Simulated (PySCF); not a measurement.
## Bonding in `CCP(C)C[P@@H](C)=O`

C5H14OP2.
SMILES with atom numbers: `[CH3:1][CH2:2][P:3]([CH3:4])[CH2:5][P@@H:6]([CH3:7])=[O:8]` (hydrogens: H9, H10, H11 on C1; H12, H13 on C2; H14, H15, H16 on C4; H17, H18 on C5; H19 on P6; H20, H21, H22 on C7)

Structure used (GFN2-xTB), in Å, numbered top down from 1:
```
atom  x, y, z in Å
C1    -2.0229    1.7500    0.0877
C2    -1.8045    0.3573   -0.4878
P3    -1.3096   -0.8761    0.8152
C4    -1.0463   -2.3189   -0.3039
C5     0.4851   -0.3894    1.0371
P6     1.4255    0.2133   -0.4115
C7     3.0846    0.5916    0.2536
O8     1.4639   -0.6603   -1.5880
H9    -1.1141    2.1285    0.5528
H10   -2.8045    1.7275    0.8445
H11   -2.3203    2.4450   -0.6959
H12   -2.7406   -0.0092   -0.9203
H13   -1.0459    0.3646   -1.2775
H14   -0.6508   -3.1502    0.2780
H15   -2.0076   -2.6166   -0.7197
H16   -0.3541   -2.0683   -1.1048
H17    1.0109   -1.2827    1.3948
H18    0.5474    0.3686    1.8215
H19    0.9201    1.4861   -0.6697
H20    3.6707    1.0223   -0.5567
H21    3.5538   -0.3436    0.5579
H22    3.0485    1.2803    1.0919
```

Bond orders from the PBE0/pcSseg-1 density (PySCF). Geometry: GFN2-xTB, one conformer, isolated molecule.

Q: Where do the orders between heavy atoms depart from those drawn in the SMILES?

A: The largest departure is 0.216, at P6–O8 (drawn double, 1.784).

Q: Give the Mayer order of every bond between heavy atoms, beside its length.

A: 
```tsv
bond	drawn as	length (Å)	Mayer order
C1–C2	single	1.523	1.040
C2–P3	single	1.861	0.965
P3–C4	single	1.845	0.994
P3–C5	single	1.873	0.914
C5–P6	single	1.829	0.886
P6–C7	single	1.827	0.962
P6–O8	double	1.466	1.784
```

By pair of heavy elements: C–P: lowest C5–P6 (0.886, 1.829 Å), highest P3–C4 (0.994, 1.845 Å); in 4 of the 10 pairs the longer bond (by over 0.003 Å) has the higher order (by 0.02 or more).

Q: And the bonds to hydrogen?

A: C–H: 0.91 to 0.96 (13 bonds); H–P: 0.88 (1 bond).

Q: Sum the orders of all bonds at each heavy atom with more than one neighbour and set the sums beside the valence in the SMILES.

A: C1 3.933 (drawn 4), C2 3.865 (drawn 4), P3 2.873 (drawn 3), C4 3.833 (drawn 4), C5 3.651 (drawn 4), P6 4.514 (drawn 5), C7 3.800 (drawn 4). Orders between atoms that aren't bonded are not in these sums.

The Mayer order sums products of elements of PS (density times overlap matrix) between the two atoms' basis functions, so it depends on the basis set.

Run time: the PBE0/pcSseg-1 NMR shielding run behind this (22 atoms in its input) took 53 s on one thread of Arm Neoverse V1, with a peak memory of 1 GiB. The host was shared with other jobs, which can slow a run.
